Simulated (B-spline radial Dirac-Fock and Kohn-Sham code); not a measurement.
## X-ray form factors of fermium in several charge states

These are calculated numbers from a radial atomic solver; the model is relativistic Hartree-Fock (Dirac-Fock) wave functions, averaged over the configuration.

Configurations: Fm⁴⁷⁺ [Kr] 4d10 4f7; Fm⁴⁸⁺ [Kr] 4d10 4f6; Fm⁵⁰⁺ [Kr] 4d10 4f4; Fm⁵¹⁺ [Kr] 4d10 4f3; Fm⁵²⁺ [Kr] 4d10 4f2. The first column is f₀ of Fm⁴⁷⁺, the others are differences from it.

| s (Å⁻¹) | Fm⁴⁷⁺ | Δ Fm⁴⁸⁺ | Δ Fm⁵⁰⁺ | Δ Fm⁵¹⁺ | Δ Fm⁵²⁺ |
| --- | --- | --- | --- | --- | --- |
| 0 | 53.000 | -1.000 | -3.000 | -4.000 | -5.000 |
| 0.1 | 52.803 | -0.992 | -2.976 | -3.969 | -4.961 |
| 0.2 | 52.218 | -0.967 | -2.905 | -3.876 | -4.847 |
| 0.3 | 51.264 | -0.928 | -2.791 | -3.725 | -4.661 |
| 0.4 | 49.972 | -0.876 | -2.637 | -3.523 | -4.412 |
| 0.5 | 48.382 | -0.812 | -2.452 | -3.279 | -4.110 |
| 0.7 | 44.501 | -0.663 | -2.013 | -2.701 | -3.395 |
| 0.9 | 40.048 | -0.502 | -1.539 | -2.073 | -2.617 |
| 1.1 | 35.449 | -0.350 | -1.085 | -1.471 | -1.868 |
| 1.4 | 29.034 | -0.165 | -0.530 | -0.729 | -0.938 |
